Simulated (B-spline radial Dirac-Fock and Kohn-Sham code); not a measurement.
# Electron momentum distribution of Hs³¹⁺: Compton profiles

System: Hs³¹⁺ in the configuration [Xe] 4f14 5d9 (predicted ground configuration).

These are calculated numbers from a radial B-spline solver; the model is the impulse approximation on relativistic Hartree-Fock (Dirac-Fock) wave functions, averaged over the configuration. pz is in atomic units of momentum; subshell profiles are per electron, for a selection of subshells; open shells are spread over both j values by their weights.

```
 pz   J total  J 1s1/2   J 2p3/2   J 5d5/2
2.5     3.466  0.00559    0.0126    0.0872
  3     3.274  0.00559    0.0126    0.0818
  4     2.821  0.00559    0.0126    0.0629
  5     2.382  0.00558    0.0126    0.0395
  7     1.792  0.00555    0.0126    0.0108
 10     1.274  0.00551    0.0125   0.00675
 15    0.6771  0.00539    0.0120   0.00226
 20    0.3971  0.00524    0.0110  0.000619
 30    0.1688  0.00484   0.00811  0.000461
 40   0.08447  0.00435   0.00513  0.000184
 60   0.02876  0.00331   0.00168  2.00e-05
100  0.007422  0.00171  0.000182    < 1e-6
```

Question: What is the peak value J(0), and which subshell contributes most to it?

Answer: J(0) = 3.865. The 5d5/2 subshell gives the largest part, 13 %.

Mean momentum ⟨p⟩ by subshell (a.u.): 1s1/2 159, 2s1/2 56.1, 2p1/2 71.7, 2p3/2 50.1, 3s1/2 26.6, 3p1/2 31.6, 3p3/2 25.2, 3d3/2 30.2, 3d5/2 28.6, 4s1/2 14.4, 4p1/2 16.3, 4p3/2 13.7, 4d3/2 15.5, 4d5/2 14.9, 4f5/2 16.6, 4f7/2 16.3, 5s1/2 8.08, 5p1/2 8.80, 5p3/2 7.77, 5d3/2 8.40, 5d5/2 8.14.
